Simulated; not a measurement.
osmium atom (Os), quintet (core potentials on Os).

Input for the program:
Input:
```yaml
crystal:
  periodic: [false, false, false]
  atoms:
    - {symbol: Os, position_ang: [0.00000000, 0.00000000, 0.00000000]}
basis:
  gaussian:
    orbitals: def2-SV_P_.json
hamiltonian:
  xc: hf
magnetization: {spin_polarized: true, initial_magnetization: 4}
```
The basis file holds def2-SV(P) in the JSON format of the Basis Set Exchange.

Task: What number of basis functions does the program with HF/def2-SV(P) give?

Result: 25

Task: What <S^2> does HF/def2-SV(P) give?

Result: 6.029

Task: What total energy does HF/def2-SV(P) give?

Result: -89.8295 Eh
